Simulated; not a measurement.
Harmonic frequencies (cm⁻¹) at PBE0-D4/def2-TZVP from the program: 71, 154, 177, 226, 292, 322, 392, 524, 589, 734, 908, 964, 1026, 1028, 1042, 1296, 1448, 1675, 3144, 3163, 3231.

Each molecule was computed in one conformer, which needn't be the lowest.

Question: Which molecule is it?
A. `N[Si](O)(F)Cl`
B. `C=C[SiH2]Cl`
C. `C[SiH](O)Cl`
D. `C=C[Si](F)(F)Cl`

Answer: D.

Wall-clock times of runs on species here: PBE0-D4/def2-TZVP vibrational analysis (4 runs), 2 to 2.8 min each. They ran on 2 to 4 threads of AMD EPYC 7R43 (where recorded). Some shared hosts; development build.
